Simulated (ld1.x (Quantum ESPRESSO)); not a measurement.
**Building the ultrasoft potential for Th (Z = 90) (LDA (PZ), scalar-relativistic).**

```
Element                 : thorium (Th)
Generator               : ld1.x (Quantum ESPRESSO) 7.5
Type                    : ultrasoft
Functional              : LDA (PZ)
Relativity              : scalar-relativistic
Frozen core             : [Xe] 4f14 5d10
Valence charge          : 12
Reference configuration : 5f0 6s2 6p6 6d2 7s1.5 7p0 (charge +0.5)
Partial waves           : 6s (bound): rcut 1.95, rcutus 2.00 bohr; 7s (bound): rcut 1.95, rcutus 2.00 bohr; 6p (bound): rcut 2.40, rcutus 2.50 bohr; 7p (bound, empty): rcut 2.40, rcutus 2.50 bohr; 6d (bound): rcut 4.05, rcutus 4.45 bohr; 6d channel at 0.25 Ry: rcut 4.05, rcutus 4.45 bohr; 5f (bound, empty): rcut 1.25, rcutus 1.45 bohr; 5f channel at 0.1 Ry: rcut 1.25, rcutus 1.45 bohr
Local potential         : all-electron potential smoothed inside 3.95 bohr (lloc = -1)
Core correction         : Bessel-smoothed model core inside 1.10 bohr
Augmentation charge     : built from norm-conserving waves at rcut, not smoothed further
```

All-electron outer shells of the reference configuration (LDA (PZ), scalar-relativistic, ld1.x):

| shell | level (eV) | outermost node (bohr) | outermost maximum (bohr) |
| --- | --- | --- | --- |
| 5p | -193.47 | 0.42 | 0.73 |
| 5d | -93.89 | 0.44 | 0.84 |
| 6s | -49.08 | 0.81 | 1.40 |
| 6p | -26.38 | 0.92 | 1.67 |
| 7s | -7.07 | 1.81 | 3.45 |
| 5f | -6.89 | 0.46 | 1.15 |
| 6d | -5.93 | 1.12 | 2.43 |
| 7p | -3.41 | 2.25 | 4.60 |

Does this generation succeed?

No. ld1.x (Quantum ESPRESSO) 7.5 stopped with "run_pseudo: Errors in PS-KS equation": the pseudo-atom solver did not find the valence states with the expected number of nodes, which is the usual sign of a ghost state. Before that it printed "Warning: n=1, l=0 expected 0 nodes, found 1".

The run behind this lasted 0.97 s of wall time on one thread (processor not recorded).
